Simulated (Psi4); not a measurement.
C₆H₁₄Se, triplet, at the geometry of the source list (a higher spin typed on purpose: for a closed-shell molecule this is an excited state). Base run: M06-2X/3-21G in Psi4 1.11.

Input for Psi4:
```
memory 2 GB

molecule mol {
0 3
C     1.998900    1.061200    0.241900
C     1.504400   -0.372900    0.283300
C     2.612700   -1.362100   -0.038500
Se    0.012200   -0.665900   -1.026200
C    -1.539400   -0.005900    0.064500
C    -1.847400    1.447500   -0.246000
C    -2.739100   -0.899000   -0.202600
H     2.408500    1.290200   -0.740600
H     2.781700    1.205600    0.985400
H     1.194700    1.761700    0.454200
H     1.068100   -0.598900    1.261900
H     2.248800   -2.385300    0.041700
H     3.444900   -1.229100    0.652600
H     2.977000   -1.205100   -1.054900
H    -1.210600   -0.116800    1.103100
H    -1.000000    2.090400   -0.023200
H    -2.097100    1.561600   -1.299300
H    -2.696600    1.780600    0.348200
H    -2.495600   -1.942000   -0.008800
H    -3.058300   -0.805600   -1.239300
H    -3.567800   -0.610100    0.442600
}

set {
  basis 3-21g
  reference uks
}

energy('m06-2x')
print_variables()
```

The base run was repeated with changes; each row names its change, and settings that it needs were set with it.

| change | ΔE vs base (µEh) | SCF cycles | grid points | basis functions | outcome |
|---|---|---|---|---|---|
| base | 0.0 | 10 | 441165 | 105 | converged |
| level_shift = 1.0 | 0.0 | 10 | 441165 | 105 | converged |
| puream = true | 8641 | 10 | 441165 | 104 | converged |
| e_convergence = 1e-4 | 0.0 | 10 | 441165 | 105 | converged |
| cholesky_tolerance = 1e-3 (with scf_type cd) | - | - | - | 105 | too little memory |
| guess = gwh | -0.1 | 15 | 441165 | 105 | converged |
| cholesky_tolerance = 1e-6 (with scf_type cd) | - | - | - | 105 | too little memory |
| scf_type = pk | -169 | 10 | 441165 | 105 | converged |
| dft_spherical_points = 974 | 12.6 | 10 | 1418874 | 105 | converged |
| scf_initial_accelerator = ediis | 0.0 | 10 | 441165 | 105 | converged |
| level_shift = 0.3 | 0.0 | 10 | 441165 | 105 | converged |
| scf_type = out_of_core | -169 | 10 | 441165 | 105 | converged |
| dft_radial_points = 150 | -7683 | 10 | 875157 | 105 | converged |

Open shells are given as the SCF converged; they aren't shown to be the lowest states, and a large step between rows can be another state.

- cholesky_tolerance = 1e-3 (with scf_type cd): ended with `Fatal Error: Disk algorithm for CD JK not implemented.`
- cholesky_tolerance = 1e-6 (with scf_type cd): ended with `Fatal Error: Disk algorithm for CD JK not implemented.`

This error comes from the memory given to these runs: Psi4 keeps the Cholesky vectors in memory alone. scf_type cd is a valid setting that works in most runs.
